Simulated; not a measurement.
Reactions of CH₅NSi₂, SMILES `[SiH3][SiH]1C=N1`.

Program: an electronic-structure code. Geometries: PBE0-D4/def2-TZVP. ΔE: electronic, gas phase. CCSD(T)/CBS is the MP2 limit (def2-TZVPP, def2-QZVPP) plus CCSD(T) − MP2 in def2-TZVPP, frozen cores. This one scheme is used for every species. DFT in def2-TZVPP. def2 core potentials past Kr. For Br, Ga, Ge, Sb outer-core shells are correlated without core-valence functions, which leaves a few kJ/mol of doubt a bond. Scalar relativity is left out up to krypton. One conformer a species, not always the lowest. Close contacts that the SMILES don't draw, and that count in the energies: Ga···O 2.24 Å in `O[SiH2][CH2][GaH2]`.

| reaction | HF/CBS(def2) (kJ/mol) | ωB97M-V (kJ/mol) | ωB97X-V (kJ/mol) |
| --- | --- | --- | --- |
| `[SiH3][SiH]1C=N1` + `[CH3][SbH][NH2]` → `N[SiH]1C=N1` + `[CH3][SbH][SiH3]` | -121 | -108 | -102 |
| `[SiH3][SiH]1C=N1` + `N=[CH][AlH][CH2][SiH3]` → `N=C[SiH]1C=N1` + `[SiH3][CH2][AlH][SiH3]` | -7 | 1 | -1 |
| `[SiH3][SiH]1C=N1` + `C[SiH3]` → `C[SiH2][SiH]1C=N1` + SiH₄ | 2 | 0 | 0 |
| `[SiH3][SiH]1C=N1` + `[F][Ga]([F])[Br]` → `Br[SiH]1C=N1` + `[F][Ga]([F])[SiH3]` | -1 | -15 | -9 |
| `[SiH3][SiH]1C=N1` + `O[SiH2][CH2][GaH2]` → `O[SiH]1C=N1` + `[SiH3][SiH2][CH2][GaH2]` | 5 | 23 | 20 |
| `[SiH3][SiH]1C=N1` + `C[O][Al]([NH2])[NH2]` → `C[O][Al]([NH2])[SiH3]` + `N[SiH]1C=N1` | 7 | 14 | 12 |
| `[SiH3][SiH]1C=N1` + `OBCCBr` → `BrC[SiH]1C=N1` + `OBC[SiH3]` | -43 | -43 | -35 |
| `[SiH3][SiH]1C=N1` + `CO[SiH2][GeH3]` → `[SiH3][SiH2][GeH3]` + `CO[SiH]1C=N1` | -25 | -18 | -19 |
| `[SiH3][SiH]1C=N1` + `CO[SiH2]S` → `CO[SiH]1C=N1` + `[SiH3][SiH2]S` | -3 | 4 | 3 |

Problem. Give the CCSD(T)/CBS values in the same order. (An estimate is asked.)

Solution. The calculation gave: -102, 1, -1, -11, 23, 19, -36, -15, 7 kJ/mol.

Largest T1 diagnostic: 0.017, for `[SiH3][SiH]1C=N1`.

Wall-clock times of runs on species here (4 to 13 atoms): PBE0-D4/def2-TZVPP single point (26 runs), 0.45 to 6 s each on 2 to 4 threads; CCSD(T)/def2-TZVPP single point (26 runs), 1 s to 7.9 min each on 2 to 4 threads, plus one NVIDIA H100 GPU for 2 of the runs. They ran on various AMD EPYC, Arm Neoverse and Intel Xeon processors (where recorded). Some hosts and some GPUs were shared with other jobs. The program was a development build.
